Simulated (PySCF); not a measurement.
Os(C5H4Me)(CO)2(SiCl3), C₈H₇Cl₃O₂OsSi (singlet state).
Z-matrix (Å and degrees, PBE0-D3(BJ)/def2-SVP geometry), rows numbered from 1:
```
Os
C   1  2.3070
C   2  1.4927  1  125.43
C   2  1.4240  1   71.75  3   122.50
C   4  1.4369  1   70.98  2  -117.43
C   5  1.4200  1   71.71  4  -116.36
C   6  1.4301  1   71.52  5  -116.89
H   3  1.0986  2  111.34  1   -55.24
H   3  1.1015  2  109.90  1  -174.45
H   3  1.0982  2  111.36  1    65.86
H   4  1.0889  1  123.44  2   121.30
H   5  1.0886  1  122.30  4   122.19
H   6  1.0893  1  121.24  5   121.61
H   7  1.0888  1  122.22  2  -122.35
C   1  1.8820  2   97.35  4   136.07
O  15  1.1475  1  176.23  2     7.71
C   1  1.8865  2  134.99  4    37.44
O  17  1.1471  1  176.92  2   -30.77
Si  1  2.3573  2  135.67  4  -130.71
Cl 19  2.0874  1  111.04  2   -22.22
Cl 19  2.0876  1  113.50  2    94.54
Cl 19  2.0752  1  116.74  2  -143.11
```

Computed, not measured: PySCF, TDDFT CAM-B3LYP/def2-SVPD, vertical, gas phase, core orbitals frozen in the response, def2 core potentials past Kr. Spin–orbit coupling is left out.

Kohn–Sham orbitals with the atoms that hold most of them (Löwdin shares over 4%, at most four atoms; ? is withheld):

| orbital | ε (eV) | atoms |
| --- | --- | --- |
| LUMO+2 | 0.39 | C15 17%, O16 12%, C5 8%, Os1 8% |
| LUMO+1 | 0.06 | Os1 36%, Si19 8%, C6 8%, Cl20 8% |
| LUMO | -0.19 | ? |
| HOMO | ? | ? |
| HOMO-1 | -9.04 | Os1 45%, C7 9%, Cl20 8%, C5 7% |
| HOMO-2 | -9.69 | Os1 52%, Cl22 7%, Cl20 6%, Cl21 6% |
| HOMO-3 | -9.87 | Os1 45%, Cl21 10%, Cl20 9%, Si19 9% |

Q: Which atoms hold the HOMO, and with what shares?

A: Os1 (bonded to 7 C and Si) 25%; C4 (bonded to 2 C, Os and H) 12%; C17 (bonded to O and Os) 7%; C2 (bonded to 3 C and Os) 7%. By element: carbon 25% or more, osmium 25%.

Q: Give the leading atoms of the LUMO.

A: Os1 (bonded to 7 C and Si) 19%; C15 (bonded to O and Os) 17%; C17 (bonded to O and Os) 16%; O16 (bonded to C) 12%. By element: carbon 33% or more, osmium 19%, oxygen 12% or more.

Q: What is the HOMO energy, and the HOMO–LUMO gap?

A: ε(HOMO) = -8.44 eV; the gap is 8.25 eV (0.3033 hartree).

Q: How does S1 compare with the orbital gap of 8.25 eV?

A: S1 is at 4.68 eV (f = 0.0010), 3.57 eV below the gap, made of HOMO→LUMO (84%). 

Q: Give energy, strength and leading configuration of S1 and S4, and follow the Löwdin shares of the leading atoms from the occupied to the empty orbital.

A: 
- S1 (4.68 eV, f 0.0010), HOMO→LUMO (84%): Os1 25% → 19%, C4 12% → at most 12%, C15 at most 7% → 17%; the Löwdin share of osmium is 25% in HOMO and 19% in LUMO
- S4 (5.32 eV, f 0.010), HOMO-1→LUMO+1 (75%): Os1 45% → 36%, C7 9% → at most 8%, Si19 at most 8% → 8%

Löwdin shares depend on the basis, the more so with diffuse functions.

Cost: the TDDFT CAM-B3LYP/def2-SVPD run behind this (22 atoms in its input) took 5.3 min on 2 threads of Intel Xeon Platinum 8259CL, with a peak memory of 4.1 GiB. The host was shared, so the time is rough.
